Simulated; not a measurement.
Species: At. Configuration: [Xe] 4f14 5d9 6s2 6p5 5f1 (not the ground configuration).

All-electron calculation, Dirac Kohn-Sham, LDA (Slater exchange, VWN5 correlation), spin-unpolarised, spherical densities, finite nucleus; open shells are shared between the two j in proportion to 2j + 1; Fermi nuclear charge, rms radius 5.5391 fm. Program: a radial shooting solver on a logarithmic mesh with Libxc functionals.

Energy parts (eV):
| part | energy |
|---|---|
| total | -623300.72 |
| kinetic | 734627.05 |
| electron-nucleus | -1584148.85 |
| Hartree | 237183.49 |
| exchange-correlation | -10962.42 |

Orbitals (lengths in bohr, moments of r in powers of bohr; r(max) is where P^2 peaks; r(90%) holds 90 % of the orbital's charge):
1s1/2: occ. 2; eigenvalue (eV) -95612.21; r(90%) 0.0281; <1/r> 107.1; r(max) 0.009309
2s1/2: occ. 2; eigenvalue (eV) -17332.14; r(90%) 0.100; <1/r> 26.65; r(max) 0.05460
2p1/2: occ. 2; eigenvalue (eV) -16682.66; r(90%) 0.0872; <1/r> 26.63; r(max) 0.03965
2p3/2: occ. 4; eigenvalue (eV) -14085.72; r(90%) 0.0995; <1/r> 20.80; r(max) 0.04772
3s1/2: occ. 2; eigenvalue (eV) -4238.599; r(90%) 0.244; <1/r> 9.758; r(max) 0.1537
3p1/2: occ. 2; eigenvalue (eV) -3941.483; r(90%) 0.235; <1/r> 9.677; r(max) 0.1428
3p3/2: occ. 4; eigenvalue (eV) -3356.163; r(90%) 0.259; <1/r> 8.145; r(max) 0.1591
3d3/2: occ. 4; eigenvalue (eV) -2867.047; r(90%) 0.233; <1/r> 8.050; r(max) 0.1230
3d5/2: occ. 6; eigenvalue (eV) -2743.838; r(90%) 0.240; <1/r> 7.718; r(max) 0.1274
4s1/2: occ. 2; eigenvalue (eV) -1007.954; r(90%) 0.521; <1/r> 4.162; r(max) 0.3441
4p1/2: occ. 2; eigenvalue (eV) -877.1998; r(90%) 0.527; <1/r> 4.056; r(max) 0.3409
4p3/2: occ. 4; eigenvalue (eV) -730.7419; r(90%) 0.577; <1/r> 3.524; r(max) 0.3735
4d3/2: occ. 4; eigenvalue (eV) -517.4071; r(90%) 0.595; <1/r> 3.335; r(max) 0.3632
4d5/2: occ. 6; eigenvalue (eV) -490.0814; r(90%) 0.611; <1/r> 3.218; r(max) 0.3730
4f5/2: occ. 6; eigenvalue (eV) -211.7242; r(90%) 0.653; <1/r> 2.907; r(max) 0.3249
4f7/2: occ. 8; eigenvalue (eV) -205.2184; r(90%) 0.662; <1/r> 2.863; r(max) 0.3293
5s1/2: occ. 2; eigenvalue (eV) -199.1993; r(90%) 1.12; <1/r> 1.779; r(max) 0.7359
5p1/2: occ. 2; eigenvalue (eV) -152.0834; r(90%) 1.19; <1/r> 1.663; r(max) 0.7655
5p3/2: occ. 4; eigenvalue (eV) -121.6759; r(90%) 1.31; <1/r> 1.469; r(max) 0.8397
5d3/2: occ. 3.6; eigenvalue (eV) -54.0293; r(90%) 1.60; <1/r> 1.217; r(max) 0.9439
5d5/2: occ. 5.4; eigenvalue (eV) -49.9328; r(90%) 1.66; <1/r> 1.174; r(max) 0.9713
5f5/2: occ. 0.428571; eigenvalue (eV) -0.4366; r(90%) 24.1; <1/r> 0.06474; r(max) 16.11
5f7/2: occ. 0.571429; eigenvalue (eV) -0.4365; r(90%) 24.1; <1/r> 0.06471; r(max) 16.11
6s1/2: occ. 2; eigenvalue (eV) -28.3830; r(90%) 2.69; <1/r> 0.6974; r(max) 1.673
6p1/2: occ. 1.66667; eigenvalue (eV) -16.9805; r(90%) 3.19; <1/r> 0.5914; r(max) 1.892
6p3/2: occ. 3.33333; eigenvalue (eV) -13.1747; r(90%) 3.62; <1/r> 0.5163; r(max) 2.126
6d3/2: occ. 0; eigenvalue (eV) -2.4632; r(90%) 7.08; <1/r> 0.2855; r(max) 3.426
6d5/2: occ. 0; eigenvalue (eV) -2.2922; r(90%) 7.47; <1/r> 0.2726; r(max) 3.564
7s1/2: occ. 0; eigenvalue (eV) -4.0585; r(90%) 7.29; <1/r> 0.2542; r(max) 4.321

The highest occupied level is 5f7/2 at -0.436 eV. The configuration is held as typed, so some empty levels lie below it. Summed over all electrons, <r^2> = 390.8 bohr^2, which gives a Langevin (diamagnetic) susceptibility term of -309 x 10^-6 cm^3/mol.

Time and hardware: the calculation behind this took 0.24 s (wall time) on one thread (processor not recorded).
